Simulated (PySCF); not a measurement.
**What settings do to a single point of Gd(OH)3**

The sound run of Gd(OH)3 (singlet in the valence; each metal's 4f electrons, 7 of them, lie in its core potential, out of spins and levels) uses PySCF 2.14.0, RKS PBE, Gd lcecp-1-SVP with ECP53, O def2-SVP, H def2-SVP; non-relativistic Hamiltonian with scalar-relativistic core potentials where named; density fitting; no spin-orbit coupling, grid (50, 194), threshold 1e-8 Eh and 55 cycles, at the relaxed geometry:

```xyz
7

Gd    0.0000    0.0000   -0.0826
O     2.0708    0.0000    0.1036
H     3.0244    0.0000    0.2621
O    -1.0354    1.7933    0.1036
H    -1.5122    2.6192    0.2621
O    -1.0354   -1.7933    0.1036
H    -1.5122   -2.6192    0.2621
```

There Gd1 has a Mulliken charge of 0.88 e and the dipole about the centre of mass is 0.56 D. Each run below changes one thing and starts from free metal ions and neutral atoms unless it says otherwise; with 55 cycles, smearing, a level shift and second-order steps follow where DIIS fails, and their cycles count. Energy shifts count from the sound run. On f atoms grids over 110 angular points are at least (60, 302).

```tsv
change	outcome	cycles	energy shift (eV)	largest force component (eV/Å)	charge on Gd1 (e)	dipole about the centre of mass (D)
start from the bare core Hamiltonian, limit 77 cycles	converged	13	0.0000	0.01	0.88	0.56
grid (99, 590)	converged	8	-0.0006	0.01	0.88	0.56
threshold 0.0001	converged	6	0.0000	0.01	0.88	0.56
```

Question: How does the run with this change end: all coordinates × 0.94?

Answer: outcome converged, cycles 8, energy shift (eV) 0.94, largest force component (eV/Å) 3.74, charge on Gd1 (e) 0.76, dipole about the centre of mass (D) 0.47.

Forces carry noise of the integration grid, about 0.01 to 0.03 eV/Å.

An lcecp potential fixes the number of 4f electrons, so in runs with it no electron can move into or out of that shell.

Cost: 6 timed runs behind this (inputs of 7 atoms) needed 3.3 to 48 s of wall time each (median 5.8 s), on 2 threads of Arm Neoverse V1. The hosts were shared, so the times are rough.
